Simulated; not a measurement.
Isolated molecules relaxed with PBE0-D4/def2-TZVP; ΔE leaves out vibrations. CCSD(T)/CBS is the MP2 limit (def2-TZVPP, def2-QZVPP) plus CCSD(T) − MP2 in def2-TZVPP, frozen cores. This one scheme is used for every species, atoms too. For atomizations the MP2-based limit and the directly extrapolated one differ by several kJ/mol either way, and by 10 to 25 for some Ge, Se and Sn compounds, so smaller differences from it don't rank the levels. DFT in def2-TZVPP. HSE06 is defined as in plane-wave codes. Open shells (•) are unrestricted, without spin–orbit coupling. Spin–orbit coupling would lower the free atoms: a little for C, F, O; strongly for In. Elements past krypton have def2 core potentials. Bonds to In are less sure, by a few kJ/mol each and by 10 to 20 or more in all where they break to atoms, as the def2 sets lack core-valence functions. Each species was taken in one conformer, which may not be the lowest.

Consider the atomization: `C[O][InH][CH2]F` → 2 C• + F• + 6 H• + In• + O•.

What is ΔE at CCSD(T)/CBS? (Estimate.)

The program gave: +3702.3 kJ/mol.

What do these levels give: r2SCAN-D4, r2SCAN0-D4, HSE06-D4, ωB97M-V, PBE, revPBE, PBE0, HF/def2-SVP, MP2/def2-SVP, HF/def2-TZVPP, CCSD/def2-TZVPP, SCS-MP2/def2-QZVPP? (An estimate is asked.)

The program gave: r2SCAN-D4 3697.3, r2SCAN0-D4 3619.2, HSE06-D4 3681.1, ωB97M-V 3697.8, PBE 3749.9, revPBE 3604.5, PBE0 3662.6, HF/def2-SVP 2603.9, MP2/def2-SVP 3532.5, HF/def2-TZVPP 2586.8, CCSD/def2-TZVPP 3542.2, SCS-MP2/def2-QZVPP 3696.7 kJ/mol.

Largest T1 diagnostic among the species: 0.016.

The D4 term adds +29.8 kJ/mol with B3LYP and +15.8 kJ/mol with PBE0; it sums over pairs of atoms, weighted by their polarisabilities, and B3LYP, whose exchange is more repulsive, gets the larger term. At CCSD(T), def2-SVP lies −219.9 kJ/mol from the extrapolated value and def2-TZVPP −99.1 kJ/mol: correlation converges slowly with the basis, and small sets miss more of it in the bonded molecule than in its fragments.

B3LYP here is the variant with VWN-RPA as its local correlation; programs differ in this.

Wall-clock times of runs on species here (11 atoms): PBE0-D4/def2-TZVPP single point, 2.3 s; r2SCAN0-D4/def2-TZVPP single point, 3.3 s; CCSD(T)/def2-SVP single point, 7 s; wB97M-V/def2-TZVPP single point, 8 s; PBE0-D4/def2-TZVP relaxation, 24 s; CCSD(T)/def2-TZVPP single point, 2.8 min. They ran on 4 threads of Intel Xeon Platinum 8581C. The hosts were shared, and the program was a development build.
